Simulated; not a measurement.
Values are calculated unless marked as measured or tabulated.
All-electron atom: Br III in [Ar] 3d10 4s2 4p2.5 4f0.5 (fractional occupations, a model configuration).

Code: a radial shooting solver on a logarithmic mesh with Libxc functionals. Model: Dirac Kohn-Sham, PBE, spin-unpolarised, spherical densities, finite nucleus; open shells fill j = l - 1/2 first; Fermi nuclear charge, rms radius 4.1629 fm.

Energy parts (hartree):
total: -2604.84566
kinetic: 2671.19664
electron-nucleus: -6258.33744
Hartree: 1073.62448
exchange-correlation: -91.32934

Orbitals (lengths in bohr, moments of r in powers of bohr):
| orbital | occ. | eigenvalue (hartree) | <1/r> | <r^4> | small-component weight |
|---|---|---|---|---|---|
| 1s1/2 | 2 | -490.3210 | 35.66 | 0.00001561 | 1.61e-02 |
| 2s1/2 | 2 | -64.71373 | 7.956 | 0.003099 | 3.18e-03 |
| 2p1/2 | 2 | -58.38176 | 7.923 | 0.002133 | 3.18e-03 |
| 2p3/2 | 4 | -56.63579 | 7.663 | 0.002307 | 3.10e-03 |
| 3s1/2 | 2 | -9.79017 | 2.606 | 0.1940 | 7.67e-04 |
| 3p1/2 | 2 | -7.58782 | 2.489 | 0.2233 | 7.15e-04 |
| 3p3/2 | 4 | -7.33638 | 2.427 | 0.2402 | 6.95e-04 |
| 3d3/2 | 4 | -3.51690 | 2.167 | 0.3897 | 5.75e-04 |
| 3d5/2 | 6 | -3.47686 | 2.150 | 0.4003 | 5.70e-04 |
| 4s1/2 | 2 | -1.66503 | 0.8471 | 11.98 | 1.30e-04 |
| 4p1/2 | 2 | -1.17045 | 0.7323 | 21.53 | 1.01e-04 |
| 4p3/2 | 0.5 | -1.14529 | 0.7190 | 22.89 | 9.84e-05 |
| 4f5/2 | 0.5 | -0.20513 | 0.1883 | 2706 | 7.66e-06 |
| 4f7/2 | 0 | -0.20513 | 0.1883 | 2706 | 7.66e-06 |

The highest occupied level is 4f5/2 at -5.582 eV. Summed over all electrons, <r^2> = 43.49 bohr^2, which gives a Langevin (diamagnetic) susceptibility term of -34.4 x 10^-6 cm^3/mol.

The run behind this needed 0.12 s (wall time) on one thread (processor not recorded).
